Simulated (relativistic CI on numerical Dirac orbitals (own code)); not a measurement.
**U5+: 6p photoemission**

Computed with this model: Dirac-Coulomb-Breit CI, separate exchange-only KLI orbitals for each configuration, a model potential for QED, valence Slater integrals scaled by 0.8, multiplet model of photoemission in the sudden approximation; configurations [Rn] 5f → [Xe] 4f14 5d10 5f 6s2 6p5; 80 K; Lorentzian 0.8 eV and Gaussian 0.5 eV FWHM. Energies are those of the free ion, without screening or charge transfer. The energies are binding energies and can lie tens of eV above those of solids. S is read from ⟨S²⟩ = S(S + 1).

Computed curve for free ion, scaled to 100 at the maximum (points under 2 are left out and the grid is thinned):

```
Energy (eV)  Intensity
       70.0        2.1
       70.4        2.6
       70.7        3.2
       71.1        4.3
       71.5        6.1
       71.9        9.6
       72.2       15.0
       72.6       29.3
       73.0       47.5
       73.4       73.8
       73.7       97.0
       74.1       92.5
       74.5       71.6
       74.9       43.9
       75.2       28.2
       75.6       19.4
       76.0       15.9
       76.4        9.8
       76.7        6.5
       77.1        4.3
       77.5        3.2
       77.9        2.5
       78.2        2.2
       82.5        2.3
       82.9        2.9
       83.3        4.1
       83.6        5.6
       84.0        9.9
       84.4       21.3
       84.8       43.4
       85.1       48.8
       85.5       34.7
       85.9       34.8
       86.3       36.6
       86.6       24.8
       87.0       11.3
       87.4        5.9
       87.8        3.7
       88.1        2.8
       88.5        2.0
```

The ground state has S = 0.50, and the centroid lies at 77.82 eV.
